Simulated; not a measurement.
A set of 12 reactions (redistribution), with CCSD(T)/CBS values in kJ/mol:

```csv
reaction,ΔE
`C[SiH2]B(F)F` + `N[Si]O` → `FB(F)[SiH3]` + `CO[Si]N`,90.5
`C[SiH]1BCC1` + `[SiH3]/C=C/[SiH3]` → `B1CC[SiH2]1` + `C[SiH2]/C=C/[SiH3]`,-3.5
`FB1NCO1` + `N[SiH]([SiH3])Cl` → `NB1NCO1` + `F[SiH]([SiH3])Cl`,-27.7
`COB(O)F` + `[F][Ta]([F])([F])([Cl])[Cl]` → `COB(O)Cl` + `[F][Ta]([F])([F])([F])[Cl]`,34.1
`[OH][Ga]([Br])[Br]` + `CB(O)C=O` → `[CH3][Ga]([Br])[Br]` + `O=CB(O)O`,-78.8
`COB(N)O[SiH3]` + `[OH][GeH]([F])[F]` → `NB(O)O[SiH3]` + `C[O][GeH]([F])[F]`,2.3
`B[SiH2]CS[SiH3]` + `[AlH2][SiH]([SiH3])Cl` → `[AlH2][SiH2]CS[SiH3]` + `B[SiH]([SiH3])Cl`,-45.2
`C[O][GeH]([F])[Cl]` + `[OH][InH][SH]` → `C[O][GeH]([SH])[Cl]` + `[OH][InH][F]`,40.3
`F[SiH](Cl)[SiH2][SiH3]` + `CB(N)C[SiH3]` → `CB(N)[SiH2][SiH3]` + `F[SiH](Cl)C[SiH3]`,2.2
`C[O][In]([OH])[SH]` + `C=C(F)[SiH3]` → `[OH][In]([F])[SH]` + `C=C([SiH3])OC`,-68.6
`N#C[SiH2]CF` + `[CH3][Zn][NH2]` → `C[SiH2]C#N` + `[NH2][Zn][CH2]F`,-5.6
`BN=CO` + `B[CH2][GeH2][F]` → `O/C=N/BF` + `B[CH2][GeH3]`,-70.6
```

Gas-phase electronic energies from the program, PBE0-D4/def2-TZVP geometries. CCSD(T)/CBS adds triple-zeta CCSD(T) − MP2 to the extrapolated MP2 energy (def2 sets, frozen cores). This one scheme is used for every species. Double bonds are as drawn, so ΔE can hold a change between cis and trans. Functionals use def2-TZVPP. B3LYP here is the variant with VWN-RPA as its local correlation; programs differ in this. def2 core potentials past Kr. For Br, Ga, Ge, In, Ta outer-core shells are correlated without core-valence functions, which leaves a few kJ/mol of doubt a bond. Scalar relativity is left out up to krypton. Each species was taken in one conformer, which may not be the lowest. Close contacts that the SMILES don't draw, and that count in the energies: S···Al 2.52 Å in `[AlH2][SiH2]CS[SiH3]`.

Give the mean, mean absolute and largest difference (level minus CCSD(T)/CBS, kJ/mol) for: PBE-D4, PBE0-D4, ωB97X-V, B2PLYP, PBE, PBE0, B3LYP, HF/def2-TZVPP, MP2/def2-TZVPP, SCS-MP2/def2-TZVPP, CCSD/def2-TZVPP, MP2/def2-QZVPP, HF/CBS(def2), CCSD/CBS(def2). (Estimate.)

Computed: 
| level | mean | mean absolute | largest |
| --- | --- | --- | --- |
| PBE-D4 | -1.8 | 3.9 | -9.9 |
| PBE0-D4 | -1.2 | 2.6 | -7.4 |
| ωB97X-V | -1.0 | 2.4 | -9.8 |
| B2PLYP | 0.5 | 1.8 | 5.9 |
| PBE | -1.1 | 2.8 | -9.0 |
| PBE0 | -0.6 | 2.1 | 3.5 |
| B3LYP | 0.6 | 3.1 | 11.7 |
| HF/def2-TZVPP | 2.4 | 6.8 | 24.7 |
| MP2/def2-TZVPP | 0.3 | 2.4 | 5.3 |
| SCS-MP2/def2-TZVPP | 0.7 | 2.2 | 6.2 |
| CCSD/def2-TZVPP | 1.0 | 2.2 | 8.5 |
| MP2/def2-QZVPP | 0.0 | 1.8 | -5.8 |
| HF/CBS(def2) | 2.4 | 6.7 | 25.4 |
| CCSD/CBS(def2) | 0.4 | 1.1 | 4.9 |

The largest T1 diagnostic in the set is 0.018, for `[F][Ta]([F])([F])([F])[Cl]` (customary mark 0.02).

CCSD(T)/CBS is a level of theory with its own doubt, and the functionals carry their triple-zeta basis error, so these figures describe this set and don't rank the functionals.

Wall-clock times of runs on species here (5 to 15 atoms): PBE-D4/def2-TZVPP single point (48 runs), 1 to 5.5 s each on 2 to 4 threads, plus one NVIDIA H100 GPU for one of the runs; PBE0-D4/def2-TZVPP single point (48 runs), 1.1 to 7.5 s each on 2 to 4 threads, plus one NVIDIA H100 GPU for one of the runs; CCSD(T)/def2-QZVPP single point (6 runs), 3.1 s to 1.9 min each on one NVIDIA H100 GPU, with 2 threads; MP2/def2-QZVPP single point (40 runs), 3.7 to 46 s each on 2 to 4 threads, plus one NVIDIA H100 GPU for 3 of the runs; CCSD(T)/def2-TZVPP single point (46 runs), 2.1 s to 20 min each on 2 to 4 threads, plus one NVIDIA H100 GPU for 10 of the runs; PBE0-D4/def2-TZVP vibrational analysis (33 runs), 41 s to 4.4 min each on 2 to 4 threads, plus one NVIDIA H100 GPU for one of the runs. They ran on various AMD EPYC, Arm Neoverse and Intel Xeon processors (where recorded). Some hosts and some GPUs were shared with other jobs. The program was a development build.
